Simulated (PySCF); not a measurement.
**Continuum solvent and chemical shifts**

Geometry:
```
atom   x (Å)   y (Å)   z (Å)
  C1   3.292  -0.653  -0.173
  C2   2.136  -0.413  -0.471
 Si3   0.386  -0.052  -0.904
  C4  -0.827  -1.275  -0.107
  C5  -1.640  -0.382   0.794
  C6  -1.378   0.933   0.832
  C7  -0.275   1.496  -0.026
  H8   4.314  -0.863   0.088
  H9   0.289   0.012  -2.392
 H10  -0.308  -2.067   0.460
 H11  -1.459  -1.792  -0.849
 H12  -2.435  -0.814   1.411
 H13  -1.956   1.601   1.481
 H14   0.500   1.996   0.580
 H15  -0.653   2.257  -0.731
```

GIAO PBE0/pcSseg-1 in PySCF 2.14.0 with density-fitted response routines on one PBE0-D3(BJ)/def2-SVP conformer, non-relativistic, equivalent nuclei averaged. Solvents enter as an IEF-PCM continuum (benzene with ε = 2.3, dichloromethane with ε = 8.9) around the gas-phase geometry. Shifts are referred to TMS computed in the same medium.

Gas phase, δ in ppm: C5/C6 140.5, C1 104.7, C2 89.0, C4/C7 19.1, Si3 -28.4, H12/H13 6.05, H9 4.66, H8 2.38, H10/H14 1.73, H11/H15 1.70. Dipole moment 0.32 D.

Q: How does each δ change in the continuum?

A: 
| atoms | environment | Δδ, benzene | Δδ, dichloromethane |
| --- | --- | --- | --- |
| C5/C6 | alkene CH | +0.6 | +1.3 |
| C1 | terminal alkyne carbon | +1.5 | +3.1 |
| C2 | alkyne carbon | +0.7 | +1.1 |
| C4/C7 | allylic sp3 CH2 bonded to Si | +0.4 | +0.8 |
| Si3 | silicon bonded to 3 C, H, in a 5-membered ring | 0.0 | -0.1 |
| H12/H13 | hydrogen on an alkene CH | +0.05 | +0.11 |
| H9 | hydrogen on a silicon bonded to 3 C, in a 5-membered ring | -0.04 | -0.07 |
| H8 | hydrogen on a terminal alkyne carbon | +0.21 | +0.41 |
| H10/H14 | hydrogen on an allylic sp3 CH2 bonded to Si | +0.03 | +0.05 |
| H11/H15 | hydrogen on an allylic sp3 CH2 bonded to Si | +0.07 | +0.15 |

Changes are relative to the gas phase. The dipole moment becomes 0.34 D in benzene, 0.35 D in dichloromethane.

Q: Which of the listed nuclei move most (in ppm), and what does the model miss?

A: C1 (terminal alkyne carbon, +3.1 ppm) in dichloromethane. A continuum only polarises the solute; specific hydrogen bonds, the anisotropy of aromatic solvents and changes of geometry or conformer are outside it.

Run times: 3 timed runs behind this (PBE0/pcSseg-1 NMR shielding; inputs of 15 atoms) took 27 to 32 s of wall time each, on one thread of Arm Neoverse V2 (where recorded). Some hosts were shared, so the times are rough.
